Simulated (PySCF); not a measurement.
# Fine-structure interval of Hs⁷³⁺ by level of theory

Hs⁷³⁺ [Ar] 3d10 4s2 4p5 [4p1/2^2 4p3/2^3, M_J = 3/2] → Hs⁷³⁺ [Ar] 3d10 4s2 4p5 [4p1/2^1 4p3/2^4, M_J = 1/2], as a difference of total energies. Calculation: PySCF 2.14, in an even-tempered Gaussian basis (15 s from 16 bohr⁻², ratio 2.8; 14 p from 20 bohr⁻², ratio 2.8; 9 d from 36 bohr⁻², ratio 2.8; 4 f from 85 bohr⁻², ratio 3); the two-component X2C-1e Hamiltonian. Correlated levels: [Ne] frozen; the 70 highest virtual spinors dropped. "Screened" scales the spin-orbit matrix elements by Boettger's factors to mimic the two-electron term; Breit and QED terms are absent.

| method | fine-structure interval (cm⁻¹) |
| --- | --- |
| GHF (screened spin-orbit) | 6030500 |
| GMP2 (screened spin-orbit) | 6028000 |
| GHF (bare spin-orbit) | 6184400 |
